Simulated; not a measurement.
The berkelium ion Bk3+, 94 electrons, occupied as [Xe] 4f14 5d10 5f9 6s1 6p6 (not the ground configuration).

All-electron calculation, Dirac Kohn-Sham, PBE, spin-unpolarised, spherical densities, finite nucleus; open shells fill j = l - 1/2 first; Fermi nuclear charge, rms radius 5.82 fm (estimated from 0.836 A^(1/3) + 0.57 fm). Program: a radial shooting solver on a logarithmic mesh with Libxc functionals.

Energy parts (hartree):
total: -32195.7694
kinetic: 40593.3348
electron-nucleus: -84088.1525
Hartree: 11826.9586
exchange-correlation: -527.9103

Orbitals (lengths in bohr, moments of r in powers of bohr):
| orbital | occ. | eigenvalue (hartree) | <1/r> |
|---|---|---|---|
| 1s1/2 | 2 | -4840.888 | 135.0 |
| 2s1/2 | 2 | -923.5801 | 34.58 |
| 2p1/2 | 2 | -893.4638 | 34.60 |
| 2p3/2 | 4 | -709.8569 | 24.24 |
| 3s1/2 | 2 | -237.7788 | 12.50 |
| 3p1/2 | 2 | -223.7621 | 12.43 |
| 3p3/2 | 4 | -180.8716 | 9.677 |
| 3d3/2 | 4 | -158.6330 | 9.582 |
| 3d5/2 | 6 | -150.2040 | 9.059 |
| 4s1/2 | 2 | -63.13845 | 5.367 |
| 4p1/2 | 2 | -56.66106 | 5.261 |
| 4p3/2 | 4 | -45.18310 | 4.319 |
| 4d3/2 | 4 | -34.88337 | 4.144 |
| 4d5/2 | 6 | -32.81275 | 3.960 |
| 4f5/2 | 6 | -19.24618 | 3.713 |
| 4f7/2 | 8 | -18.68291 | 3.643 |
| 5s1/2 | 2 | -15.08189 | 2.419 |
| 5p1/2 | 2 | -12.45746 | 2.308 |
| 5p3/2 | 4 | -9.57507 | 1.951 |
| 5d3/2 | 4 | -5.71971 | 1.730 |
| 5d5/2 | 6 | -5.29074 | 1.658 |
| 5f5/2 | 6 | -1.16535 | 1.144 |
| 5f7/2 | 3 | -1.10886 | 1.112 |
| 6s1/2 | 1 | -2.99326 | 1.016 |
| 6p1/2 | 2 | -2.21153 | 0.9061 |
| 6p3/2 | 4 | -1.73897 | 0.7594 |

The highest occupied level is 5f7/2 at -30.174 eV. Summed over all electrons, <r^2> = 49.87 bohr^2, which gives a Langevin (diamagnetic) susceptibility term of -39.5 x 10^-6 cm^3/mol. The density falls to 0.001 e/bohr^3 at r = 3.45 bohr.

Timing: the calculation behind this took 0.29 s (wall time) on one thread (processor not recorded).
